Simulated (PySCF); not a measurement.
# Atomic charges by several schemes

Species: Al(NMe2Et)F3, C₄H₁₁AlF₃N.
Geometry (PBE0-D3(BJ)/def2-SVP, Å), atoms numbered from 1 in this order:
```
atom  x, y, z in Å
Al1    0.434   -0.067   -1.875
N2     0.398   -0.082    0.120
C3     1.469   -1.011    0.523
C4     0.702    1.281    0.585
C5    -0.905   -0.585    0.628
C6    -2.092    0.297    0.304
H7     1.561   -1.043    1.621
H8     2.414   -0.684    0.071
H9     1.229   -2.014    0.145
H10   -0.030    1.985    0.170
H11    0.695    1.331    1.686
H12    1.696    1.562    0.210
H13   -1.039   -1.577    0.172
H14   -0.810   -0.728    1.721
H15   -3.014   -0.230    0.587
H16   -2.141    0.530   -0.769
H17   -2.072    1.246    0.858
F18    2.058    0.254   -2.138
F19   -0.602    1.173   -2.318
F20   -0.089   -1.623   -2.201
```

Density: PBE0/pcSseg-1 (pcSseg-2 on Al) (PySCF); schemes: Mulliken, IAO, Hirshfeld and ESP-fitted. Isolated species at its PBE0-D3(BJ)/def2-SVP geometry (one conformer only).

Task: Do the Mulliken, IAO, Hirshfeld and ESP-fitted schemes agree on where the charge is lowest?

Result: The schemes don't all agree: Mulliken N2 (-0.790); IAO F18 (-0.599); Hirshfeld F20 (-0.312); ESP-fitted C3 (-0.584).

Task: For which atoms does the sign change between the 4 schemes (beyond +0.03 e in one, beyond −0.03 e in another)?

Result: C5.

Task: Tabulate the Mulliken, IAO, Hirshfeld and ESP-fitted charges.

Result: In e:

```
atom                    environment  Mulliken     IAO  Hirshfeld  ESP-fitted
 Al1  aluminium bonded to 3 F and N    +1.274  +1.482     +0.573      +1.299
  N2  nitrogen bonded to Al and 3 C    -0.790  -0.215     -0.026      -0.103
  C3     carbon bonded to N and 3 H    -0.121  -0.308     -0.049      -0.584
  C4     carbon bonded to N and 3 H    -0.119  -0.309     -0.048      -0.501
  C5  carbon bonded to C, N and 2 H    -0.099  -0.148     -0.005      +0.042
  C6     carbon bonded to C and 3 H    -0.303  -0.421     -0.110      -0.406
  H7                 hydrogen on C3    +0.126  +0.139     +0.050      +0.201
  H8                 hydrogen on C3    +0.168  +0.173     +0.059      +0.239
  H9                 hydrogen on C3    +0.157  +0.167     +0.063      +0.198
 H10                 hydrogen on C4    +0.168  +0.168     +0.060      +0.193
 H11                 hydrogen on C4    +0.125  +0.139     +0.050      +0.198
 H12                 hydrogen on C4    +0.158  +0.169     +0.063      +0.201
 H13                 hydrogen on C5    +0.160  +0.161     +0.053      +0.096
 H14                 hydrogen on C5    +0.122  +0.129     +0.042      +0.079
 H15                 hydrogen on C6    +0.136  +0.156     +0.056      +0.129
 H16                 hydrogen on C6    +0.171  +0.169     +0.045      +0.137
 H17                 hydrogen on C6    +0.124  +0.139     +0.044      +0.126
 F18          fluorine bonded to Al    -0.488  -0.599     -0.310      -0.522
 F19          fluorine bonded to Al    -0.482  -0.593     -0.301      -0.509
 F20          fluorine bonded to Al    -0.485  -0.597     -0.312      -0.512
```

Mean size of the charges over all atoms: IAO 0.319 e, ESP-fitted 0.314 e, Mulliken 0.289 e, Hirshfeld 0.116 e. Each set sums to the total charge, 0, to within 0.001 e. The Hirshfeld scheme weights the molecular density at each point by an atom's share of the summed free-atom densities. The IAO scheme counts the electrons in orthogonalised intrinsic atomic orbitals, a minimal basis polarised so that it spans the occupied orbitals exactly.

Task: How closely do the schemes follow one another over all atoms?

Result: Correlation coefficient and root-mean-square difference: IAO with Hirshfeld 0.97, 0.272 e; IAO with ESP-fitted 0.97, 0.109 e; Mulliken with IAO 0.94, 0.158 e; Hirshfeld with ESP-fitted 0.92, 0.264 e; Mulliken with Hirshfeld 0.90, 0.257 e; Mulliken with ESP-fitted 0.87, 0.211 e.

Task: Sum the charges by element, for elements with more than one atom.

Result: 
```csv
element,atoms,Mulliken,IAO,Hirshfeld,ESP-fitted
C,4,-0.642,-1.186,-0.212,-1.449
H,11,+1.614,+1.708,+0.586,+1.795
F,3,-1.456,-1.789,-0.923,-1.543
```

Run time: the PBE0/pcSseg-1 Al:pcSseg-2 NMR shielding run behind this (20 atoms in its input) took 25 s of wall time on 2 threads of Intel Xeon 6975P-C, with a peak memory of 2 GiB. The host was shared with other jobs, which can slow a run.
